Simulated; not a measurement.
Relaxation path of S7 (start arrangement: pentagonal bipyramid). Method: PBE0-D3(BJ)/def2-TZVP, restricted as run.

```xyz
7

S      1.7800     0.0000     0.0000
S      0.5500     1.6929     0.0000
S     -1.4400     1.0462     0.0000
S     -1.4400    -1.0462     0.0000
S      0.5500    -1.6929     0.0000
S      0.0000     0.0000     1.1090
S      0.0000     0.0000    -1.1090
```
Charge 0, spin multiplicity 1.

Energy above the end point at the optimiser's evaluations (trial steps that it rejected included):

```
evaluation | kcal/mol
        1 | ############################## 432.34
        2 | #################### 294.33
        3 | ############### 214.70
        4 | ########### 165.66
        5 | ######## 119.91
        6 | ##### 70.37
        7 | ### 36.28
        8 | # 19.45
        9 | # 13.38
       10 | # 10.48
       11 | # 8.75
       12 |  6.33
       13 |  4.22
       14 |  2.24
       15 |  1.19
       16 |  1.75
       17 |  0.00
       18 |  0.00
       19 |  0.00
       20 |  0.00
```

Distances along the way (Å):

```tsv
evaluation	S5–S7	S1–S2	S1–S5	S2–S6
1	2.10	2.09	2.09	2.10
4	2.37	2.71	2.71	2.54
8	2.96	3.22	3.22	2.96
12	3.48	3.87	3.87	3.47
16	3.92	4.61	4.61	3.97
20	3.90	4.47	4.47	3.95
```

Outcome: it ends as separated S4 + S3 (closest contact S5···S7 3.9 Å); first-order saddle, 50i cm⁻¹ (smaller imaginary values count as noise) (Cs). The multiplicity was held at 1; other spin states were not compared, and one may lie lower. Following the imaginary mode down leads 1.66 kcal/mol lower, to a very flat minimum (lowest mode 2 cm⁻¹; its symmetry is not resolved) (complex of S4 + S3 (closest contact S···S 3.5 Å); C1). At that end: Distances between the pieces and their soft modes are only loosely converged. Another start of this set ends 50.3 kcal/mol lower than that end (s1ssssss1; Cs).
